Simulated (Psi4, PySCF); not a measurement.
Interaction energy of F2 ··· H6Si2 (SMILES FF and [SiH3][SiH3]), singlet. Monomers: optimised at B3LYP-D3(BJ) (def2-TZVP), held rigid. Orientation: a random orientation, not optimised. The monomers approach along the line of their centres of mass (distance R); nothing else relaxes.

Geometry at R = 3.60 Å (first 2 atoms: monomer A):
```
10

F      0.6982     0.0000     0.0000
F     -0.6982     0.0000     0.0000
Si     0.9640    -3.3747     1.1285
Si     1.8279    -1.9750     2.7990
H     -0.2958    -4.0081     1.5887
H      1.9383    -4.4430     0.7977
H      0.6807    -2.5945    -0.1007
H      2.1111    -2.7552     4.0283
H      0.8535    -0.9067     3.1297
H      3.0877    -1.3416     2.3390
``` The table gives interaction energies.

```csv
R / Å,A,B,C
3.03,4.93,-3.77,3.08
3.16,3.17,-4.46,1.73
3.40,1.17,-4.40,0.29
3.60,0.30,-3.64,-0.28
3.77,-0.08,-2.83,-0.49
4.04,-0.29,-1.64,-0.58
4.28,-0.28,-0.89,-0.53
4.63,-0.17,-0.30,-0.39
5.12,-0.05,-0.04,-0.22
5.83,-0.01,0.00,-0.09
6.77,0.00,0.00,-0.03
8.11,0.00,0.00,-0.01
```

Energies in kcal/mol.

Q: Which curve belongs to which method? The methods are PBE-D3(BJ)/def2-TZVP, counterpoise-corrected in Psi4 1.11; restricted Hartree-Fock/6-31G*, spherical d, no counterpoise correction (PySCF 2.14.0); restricted B3LYP/3-21G, no counterpoise correction run with PySCF.

A: A is RHF/6-31G*; B is RKS-B3LYP/3-21G; C is PBE-D3(BJ)/def2-TZVP.
